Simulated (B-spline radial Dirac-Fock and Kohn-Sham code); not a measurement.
Binding energies of Pu

System: the Pu atom, [Rn] 5f4 6d2 7s2 (not the ground configuration); nuclear rms radius 5.8948 fm (A = 244).

Calculated with a radial B-spline solver, using Dirac-Fock energy differences between relaxed states, corrected for Breit and QED terms. No correlation. Energies are counted from the vacuum level.

All terms are in eV, carry their sign (relaxation lowers the binding energy) and add up to the binding energy; ⟨r⟩ is the mean radius of the orbital in the initial state.

```
subshell  −ε (Koopmans)  relaxation    Breit      QED  binding energy  ⟨r⟩ (bohr)
       K       122696.4     -108.34  -517.38  -276.67        121794.0       0.013
      L1        23303.6      -65.56   -64.85   -46.40         23126.8       0.055
      L2        22462.9      -71.56  -107.39    -4.09         22279.8       0.044
      L3        18197.1      -65.05   -56.36    -6.14         18069.6       0.055
      M1         6016.8      -37.97   -12.89   -10.89          5955.0       0.142
      M2         5634.5      -39.64   -21.78    -1.28          5571.8       0.134
      M3         4636.2      -36.04   -10.62    -1.65          4587.9       0.152
      M4         4036.6      -39.85    -9.45     0.76          3988.0       0.131
      M5         3838.0      -38.68    -6.22     0.27          3793.4       0.137
      N1         1605.3      -18.70    -2.95    -2.90          1580.7       0.309
      N2         1430.6      -18.89    -5.12    -0.26          1406.3       0.307
      N3         1164.2      -17.01    -2.11    -0.37          1144.7       0.343
      N4          885.8      -17.33    -1.56     0.24           867.1       0.339
      N5          836.8      -16.78    -0.77     0.12           819.4       0.349
      N6          469.7      -17.70     0.01     0.22           452.2       0.337
      N7          456.9      -17.40     0.36     0.17           440.0       0.343
      O1          380.9       -8.58    -0.63    -0.71           371.0       0.643
      O2          309.5       -8.30    -1.08    -0.03           300.0       0.668
      O3          245.0       -7.37    -0.35    -0.06           237.2       0.743
      O4          136.6       -6.62    -0.16     0.08           129.9       0.826
      O5          126.7       -6.34    -0.01     0.05           120.4       0.853
    O6,7          15.59       -3.95     0.12     0.04           11.80       1.263
      P1          66.14       -2.91    -0.11    -0.14           62.98       1.413
      P2          42.53       -2.62    -0.17     0.01           39.75       1.560
      P3          30.70       -2.06    -0.04     0.00           28.61       1.789
    P4,5           6.09       -0.79     0.01     0.01            5.33       2.945
      Q1           6.12       -0.30    -0.01    -0.01            5.81       4.026
```

For the deepest level, K (1s), the Breit terms make up -0.425 % of the binding energy, QED -0.227 % and orbital relaxation -0.089 %.

Spin-orbit splittings: 2p 4210.2 eV, 3p 983.9 eV, 3d 194.7 eV, 4p 261.6 eV, 4d 47.78 eV, 4f 12.24 eV, 5p 62.85 eV, 5d 9.51 eV.
